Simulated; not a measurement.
Born–Oppenheimer molecular dynamics of CH5AlBrCl (9 atoms, charge 0, multiplicity 1). It starts at the highest image of a converged band, a first-order saddle point between two minima.

Method: RHF/def2-SVP.

- ensemble: NVE (velocity Verlet)
- time step: 0.5 fs
- steps asked: 200
- starting velocities drawn for: 300 K
- seed: 11746

Frames 5 fs apart, positions in Å, forces in eV/Å.

Velocities at 5 fs (Å/ps):

```
Al 1.48 3.62 -0.34
H -23.69 10.74 5.15
C 0.67 -6.87 -1.26
H -7.02 3.36 2.49
H -2.42 1.68 -24.80
H 28.35 1.99 -1.53
Cl 0.02 -0.42 0.22
Br -0.65 -0.05 0.43
H 7.85 -14.47 1.16
```

```xyz
9
Properties=species:S:1:pos:R:3:forces:R:3 time_fs=5 energy_less_start_eV=0.087 T=204
Al -0.028 0.197 -0.027 -0.30 0.40 -0.22
H -0.259 -0.029 1.609 0.58 -0.10 0.28
C 1.686 -0.004 -0.938 0.25 0.13 -0.24
H 1.840 -1.049 -1.227 0.11 0.03 0.17
H 1.701 0.562 -1.877 -0.32 0.00 0.03
H 2.570 0.363 -0.401 -0.22 -0.28 0.22
Cl -1.899 -0.244 -0.926 0.20 0.00 0.02
Br -0.182 2.583 1.103 0.24 0.24 -0.17
H -0.062 1.058 1.712 -0.54 -0.42 -0.09
9
Properties=species:S:1:pos:R:3:forces:R:3 time_fs=10 energy_less_start_eV=-0.104 T=415
Al -0.022 0.218 -0.030 -0.27 1.43 -0.48
H -0.297 0.017 1.671 0.55 -0.32 0.40
C 1.697 -0.026 -0.948 -0.02 -0.07 -0.15
H 1.827 -1.081 -1.212 0.08 0.00 0.04
H 1.655 0.522 -1.908 -0.14 -0.12 0.41
H 2.604 0.314 -0.432 -0.32 -0.07 0.08
Cl -1.898 -0.246 -0.925 0.42 -0.07 0.26
Br -0.185 2.583 1.105 0.24 0.47 -0.78
H -0.098 0.900 1.712 -0.54 -1.24 0.22
9
Properties=species:S:1:pos:R:3:forces:R:3 time_fs=15 energy_less_start_eV=-0.631 T=995
Al -0.018 0.251 -0.037 -0.16 2.10 -0.39
H -0.235 -0.160 1.822 0.06 -0.76 -0.03
C 1.705 -0.054 -0.958 -0.74 -0.87 0.82
H 1.833 -1.115 -1.191 -0.04 0.02 -0.13
H 1.571 0.480 -1.894 0.24 0.25 -0.22
H 2.598 0.261 -0.426 0.00 0.35 -0.03
Cl -1.894 -0.248 -0.921 0.51 -0.12 0.40
Br -0.187 2.584 1.104 0.17 -0.52 -1.05
H -0.233 0.619 1.769 -0.05 -0.44 0.63
9
Properties=species:S:1:pos:R:3:forces:R:3 time_fs=20 energy_less_start_eV=-1.123 T=1537
Al -0.016 0.304 -0.048 -0.21 2.15 -0.04
H -0.184 -0.503 1.971 0.20 -1.09 -0.18
C 1.698 -0.095 -0.955 -0.49 0.28 0.32
H 1.836 -1.151 -1.198 -0.01 0.07 -0.07
H 1.542 0.474 -1.903 0.39 -0.37 0.57
H 2.591 0.276 -0.423 -0.41 -0.05 -0.34
Cl -1.887 -0.252 -0.916 0.50 -0.09 0.40
Br -0.188 2.584 1.100 0.19 -1.53 -0.97
H -0.351 0.211 1.967 -0.15 0.64 0.30
9
Properties=species:S:1:pos:R:3:forces:R:3 time_fs=25 energy_less_start_eV=-1.250 T=1684
Al -0.016 0.374 -0.059 -0.32 1.61 -0.01
H -0.098 -0.936 2.059 -1.30 2.33 0.55
C 1.678 -0.135 -0.942 -0.65 0.21 0.68
H 1.836 -1.178 -1.216 -0.01 -0.03 0.22
H 1.586 0.427 -1.858 -0.16 0.24 -0.72
H 2.543 0.302 -0.460 0.36 -0.21 0.36
Cl -1.876 -0.256 -0.907 0.49 0.03 0.41
Br -0.189 2.579 1.093 0.21 -1.80 -0.83
H -0.495 -0.212 2.253 1.37 -2.38 -0.65
9
Properties=species:S:1:pos:R:3:forces:R:3 time_fs=30 energy_less_start_eV=-1.531 T=1989
Al -0.019 0.460 -0.070 -0.39 0.96 -0.35
H -0.091 -1.240 2.165 0.60 -0.64 -0.43
C 1.648 -0.167 -0.920 0.49 1.42 -0.50
H 1.831 -1.213 -1.188 -0.27 0.09 0.36
H 1.604 0.393 -1.903 -0.12 -0.56 0.81
H 2.546 0.272 -0.436 -0.45 -0.51 -0.09
Cl -1.862 -0.260 -0.896 0.49 0.16 0.46
Br -0.190 2.570 1.084 0.21 -1.55 -0.66
H -0.543 -0.785 2.503 -0.56 0.63 0.40
9
Properties=species:S:1:pos:R:3:forces:R:3 time_fs=35 energy_less_start_eV=-1.663 T=2135
Al -0.025 0.553 -0.085 -0.34 -0.03 -0.60
H -0.086 -1.590 2.290 0.98 -0.58 -0.83
C 1.621 -0.177 -0.901 -0.28 -0.20 1.09
H 1.762 -1.244 -1.085 -0.54 -0.08 0.22
H 1.599 0.285 -1.864 0.11 0.53 -1.03
H 2.513 0.156 -0.397 0.45 0.34 0.21
Cl -1.845 -0.262 -0.881 0.44 0.28 0.44
Br -0.190 2.555 1.073 0.14 -0.84 -0.33
H -0.579 -1.316 2.729 -0.95 0.57 0.83
9
Properties=species:S:1:pos:R:3:forces:R:3 time_fs=40 energy_less_start_eV=-1.597 T=2068
Al -0.034 0.646 -0.104 -0.14 -1.07 -1.02
H -0.050 -1.932 2.386 -1.93 0.22 1.98
C 1.592 -0.185 -0.870 0.43 0.71 -0.14
H 1.573 -1.285 -0.930 -0.25 0.39 -0.05
H 1.616 0.231 -1.928 0.21 -0.56 1.16
H 2.532 0.094 -0.339 -0.62 -0.04 -0.56
Cl -1.824 -0.263 -0.864 0.34 0.35 0.38
Br -0.189 2.538 1.061 0.02 0.22 0.24
H -0.639 -1.855 2.981 1.94 -0.22 -1.98
9
Properties=species:S:1:pos:R:3:forces:R:3 time_fs=45 energy_less_start_eV=-1.684 T=2158
Al -0.044 0.730 -0.134 0.16 -2.05 -1.56
H -0.111 -2.261 2.585 0.05 -0.01 -0.04
C 1.563 -0.181 -0.835 -1.16 -0.14 1.15
H 1.337 -1.257 -0.788 0.29 0.22 -0.08
H 1.679 0.097 -1.853 0.02 0.19 -1.31
H 2.492 0.041 -0.353 0.64 0.02 0.53
Cl -1.802 -0.261 -0.844 0.17 0.35 0.29
Br -0.188 2.522 1.050 -0.13 1.42 0.99
H -0.600 -2.406 3.129 -0.04 0.00 0.04
9
Properties=species:S:1:pos:R:3:forces:R:3 time_fs=50 energy_less_start_eV=-1.449 T=1901
Al -0.053 0.796 -0.176 0.31 -2.52 -1.86
H -0.165 -2.629 2.789 1.48 1.06 -1.78
C 1.523 -0.175 -0.789 0.94 0.53 -0.98
H 1.151 -1.197 -0.658 0.53 -0.16 -0.06
H 1.731 -0.036 -1.900 -0.50 -0.17 1.30
H 2.512 -0.019 -0.294 -0.95 -0.24 -0.12
Cl -1.778 -0.258 -0.822 -0.11 0.27 0.13
Br -0.188 2.510 1.042 -0.23 2.30 1.60
H -0.565 -2.920 3.273 -1.48 -1.07 1.78
9
Properties=species:S:1:pos:R:3:forces:R:3 time_fs=55 energy_less_start_eV=-1.318 T=1759
Al -0.059 0.839 -0.236 0.33 -2.32 -1.51
H -0.185 -2.950 2.946 -1.18 -1.66 1.61
C 1.490 -0.162 -0.754 -0.71 -1.07 0.89
H 1.082 -1.170 -0.546 0.23 0.16 -0.05
H 1.698 -0.189 -1.790 0.27 0.22 -1.42
H 2.413 -0.115 -0.217 0.70 0.45 0.45
Cl -1.755 -0.252 -0.799 -0.57 0.09 -0.11
Br -0.188 2.504 1.038 -0.24 2.47 1.74
H -0.565 -3.481 3.462 1.18 1.65 -1.61
9
Properties=species:S:1:pos:R:3:forces:R:3 time_fs=60 energy_less_start_eV=-1.367 T=1809
Al -0.063 0.863 -0.308 0.17 -1.24 -0.59
H -0.271 -3.340 3.188 -0.27 -0.76 0.46
C 1.456 -0.166 -0.714 1.88 -1.14 -0.84
H 1.056 -1.143 -0.439 -0.19 -0.31 -0.03
H 1.691 -0.292 -1.814 0.00 0.38 1.26
H 2.384 -0.116 -0.096 -0.54 0.53 -0.77
Cl -1.737 -0.246 -0.777 -1.14 -0.19 -0.36
Br -0.189 2.506 1.040 -0.18 1.98 1.32
H -0.498 -3.973 3.568 0.27 0.76 -0.46
```

Of the whole run (100 fs, mean temperature of the second half 1646 K): The conserved energy stayed within 0.49 meV per atom of its start (net change -0.21 meV per atom), so the integration is sound. The kinetic energy rose, since the run started high on the potential surface and went downhill. It ends in pieces (CH3AlBrCl + H2), so much of that is their flight and rotation, not heat. A run of 0.1 ps of so small a system gives no equilibrium averages. The orbitals stay closed-shell, which can raise the energy where a bond breaks towards radicals; this wasn't checked here.

Run time: 4.7 min on 2 threads of Arm Neoverse V1, with other jobs on the host, peak memory 0.23 GiB.
